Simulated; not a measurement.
The numbers below are computed, except where a source is named.
How relativity changes the ionisation of neutral polonium ([Hg] 6p4) to Po+ ([Hg] 6p3). Spin-unpolarised spherical Kohn-Sham, PBEsol, point nucleus unless stated (finite: rms radius 5.5628 fm), a radial shooting solver on a logarithmic mesh with Libxc functionals. A level marked "c x" has the speed of light scaled by that factor and shares open shells by 2j + 1; other Dirac levels either fill j = l - 1/2 first or share by 2j + 1.

level                               E(Po) (hartree)  E(Po+) (hartree)  IE (eV)   HOMO  <r> HOMO (bohr)
non-rel.                                -20675.5424       -20675.1994    9.332     6p            2.867
scalar-rel.                             -22186.8987       -22186.5589    9.247     6p            2.813
scalar-rel., finite nucleus             -22179.6344       -22179.2945    9.250     6p            2.813
Dirac, 2j+1 shares                      -22241.8945       -22241.5481    9.426  6p3/2            2.942
Dirac, low j first                      -22241.9538       -22241.6513    8.231  6p3/2            2.970
Dirac, 2j+1 shares, finite nucleus      -22234.5275       -22234.1810    9.428  6p3/2            2.942
Dirac, c x 0.75                         -24205.8996       -24205.5322    9.998  6p3/2            3.064
Dirac, c x 1.25                         -21598.7759       -21598.4321    9.353  6p3/2            2.908
Dirac, c x 5                            -20726.9547       -20726.6117    9.331  6p3/2            2.869

NIST Atomic Spectra Database: 8.418 eV (measured). The relativistic part of the total energy of Po is -1559 hartree (Dirac, 2j+1 shares, finite nucleus), 7.5 % of the non-relativistic value. Spin polarisation and multiplet splitting of open shells are left out at every level.

Beside tabulated values, note that relativity, absent from the non-relativistic runs, is large for the heavy elements, and spin-unpolarised runs miss the spin-polarisation part of the exchange energy of open shells, and scalar-relativistic runs lack spin-orbit coupling.

Run times: 18 timed runs behind this needed 0.14 to 0.24 s of wall time each (median 0.2 s), on one thread (processor not recorded).
